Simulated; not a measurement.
Pd2+, configuration [Ar] 3d10 4s1.5 4p6 4d8 5p0.5 (fractional occupations, a model configuration). All-electron calculation, Dirac Kohn-Sham, SOGGA, spin-unpolarised, spherical densities, finite nucleus; open shells fill j = l - 1/2 first; Fermi nuclear charge, rms radius 4.5318 fm. Program: a radial shooting solver on a logarithmic mesh with Libxc functionals.

Unscreened Slater integrals over Kohn-Sham orbitals (eV). Large and small components are both included. Empty in this configuration: 5p3/2.

integral,value
"F0(5p1/2,5p1/2)",8.1144
"F0(5p1/2,4d5/2)",10.056
"G3(5p1/2,4d5/2)",1.0779
"F0(5p1/2,4d3/2)",10.070
"G1(5p1/2,4d3/2)",1.2543
"F0(5p1/2,4p3/2)",10.332
"G2(5p1/2,4p3/2)",0.57262
"F0(5p1/2,5p3/2)",8.0057
"G2(5p1/2,5p3/2)",4.3151
"F0(4d5/2,4d5/2)",18.410
"F2(4d5/2,4d5/2)",9.1864
"F4(4d5/2,4d5/2)",6.0075
"F0(4d5/2,4d3/2)",18.511
"F2(4d5/2,4d3/2)",9.2365
"G2(4d5/2,4d3/2)",9.2319
"G4(4d5/2,4d3/2)",6.0384
"F0(4d5/2,4p3/2)",20.566
"F2(4d5/2,4p3/2)",10.156
"G1(4d5/2,4p3/2)",12.787
"G3(4d5/2,4p3/2)",7.8176
"F0(4d5/2,5p3/2)",9.8206
"F2(4d5/2,5p3/2)",2.8599
"G1(4d5/2,5p3/2)",1.1591
"G3(4d5/2,5p3/2)",0.98316
"F0(4d3/2,4d3/2)",18.614
"F2(4d3/2,4d3/2)",9.2889
"F0(4d3/2,4p3/2)",20.706
"F2(4d3/2,4p3/2)",10.259
"G1(4d3/2,4p3/2)",12.946
"G3(4d3/2,4p3/2)",7.9182
"F0(4d3/2,5p3/2)",9.8336
"F2(4d3/2,5p3/2)",2.8298
"G1(4d3/2,5p3/2)",1.1201
"G3(4d3/2,5p3/2)",0.95750
"F0(4p3/2,4p3/2)",23.643
"F2(4p3/2,4p3/2)",12.397
"F0(4p3/2,5p3/2)",10.082
"F2(4p3/2,5p3/2)",2.1962
"G0(4p3/2,5p3/2)",0.43831
"G2(4p3/2,5p3/2)",0.55754
"F0(5p3/2,5p3/2)",7.9027
"F2(5p3/2,5p3/2)",4.2709

Cost: the run behind this took 0.11 s (wall time) on one thread (processor not recorded).
